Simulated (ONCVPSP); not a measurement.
Hardness and transferability of assorted potentials

Generated with ld1.x 7.5 (TM, RRKJ, ultrasoft, PAW), atompaw 4.2 or ONCVPSP 4.0.1. The cutoff is in Ry: for ld1.x and atompaw files where the sum of valence levels is converged to 10 mRy in a Bessel basis, for ONCV files where the hardest occupied wave has 1 mHa per electron of residual kinetic energy. The error is the largest all-electron minus pseudo excitation energy over each file’s own test configurations (ionisations up to +4, promotions, holes and added fractions of an electron), all of which were solved. The labels leave out finer settings (local radius, basis sizes, second energies), which also bear on the numbers. Spin-polarised tests are not counted. The rows are a selection from randomly drawn settings: files with unsolved tests, undetermined cutoffs or missed reference levels are left out.

A true bound ghost makes a file unfit for plane-wave use even where its test errors are small: the radial tests pick states by their node count and pass the ghost by.

| element | potential | cutoff (Ry) | largest error (meV) | bound ghosts |
| --- | --- | --- | --- | --- |
| Al | ONCV, LDA (Perdew-Zunger), scalar-relativistic, rc 1.45/2.45/2.40 (spd), local s, core correction yes, reference 3s2 3p1, qcut 4.1/2.9/4.5, projectors 0/2/1 | 15 | +18 | none |
| Se | ONCV, Wu-Cohen, scalar-relativistic, rc 1.00/0.40/0.80 (spd), local smoothed, core correction no, reference 3s2 3p6 3d10 4s2 4p2, qcut 14.6/32.5/16.2, projectors 2/2/1 | 962 | -2.6 | s, p |
| Kr | ONCV, PW91, non-relativistic, rc 1.38/1.44/1.30/1.44 (spdf), local d, core correction yes, reference 3s2 3p6 3d10 4s2 4p5.5, qcut 9.4/10.5/15.8/10.9, projectors 2/3/0/2 | 179 | +645 | s |
| Ru | ONCV, revPBE, scalar-relativistic, rc 1.50/1.75/1.80 (spd), local smoothed, core correction no, reference 4s2 4p6 4d7 5s1, qcut 7.5/8/9.8, projectors 2/2/2 | 49 | -71 | none |
| Pm | ONCV, LDA (Perdew-Wang 92), fully relativistic, rc 2.70/2.05/2.95 (spd), local smoothed, core correction no, reference 5s2 5p6 5d1 6s2, qcut 5.1/8.3/5, projectors 2/3/3 | 39 | -40 | none |
| Au | ONCV, PBEsol, scalar-relativistic, rc 1.60/1.80/1.65 (spd), local smoothed, core correction yes, reference 5s2 5p6 5d10, qcut 6.3/8.5/7.6, projectors 2/2/2 | 41 | -17 | none |
| Pa | ONCV, LDA (Perdew-Wang 92), fully relativistic, rc 2.40/1.90/4.00/1.65 (spdf), local smoothed, core correction yes, reference 5f2 6s2 6p6 6d1 7s1, qcut 5.5/4.1/3.8/11.1, projectors 2/2/3/2 | 86 | +9.1 | none |
| U | ONCV, PBE, scalar-relativistic, rc 2.60/2.10/3.45/1.90 (spdf), local smoothed, core correction no, reference 5f3 6s2 6p6 6d1 7s1.5, qcut 4.4/4.6/4.5/8.6, projectors 2/1/2/2 | 61 | -8.7 | none |

Problem. Fill in the row for Cl: ONCV, PBEsol, non-relativistic, rc 0.70/0.85/0.80 (spd), local smoothed, core correction yes, reference 2s2 2p6 3s2 3p5, qcut 22.7/18.9/13.7, projectors 2/3/2.

Solution. cutoff 298 Ry, largest error -384 meV, bound ghosts: none.

Problem. Fill in the row for Rb: ONCV, LDA (Perdew-Zunger), scalar-relativistic, rc 2.25/2.15/2.25 (spd), local smoothed, core correction yes, reference 4s2 4p6, qcut 6.5/6.5/4.5, projectors 2/1/2.

Solution. cutoff 23 Ry, largest error -11 meV, bound ghosts: none.

Time and hardware: 10 timed runs behind this needed 1.5 to 13 s of wall time each (median 4.8 s), on one thread (processor not recorded).
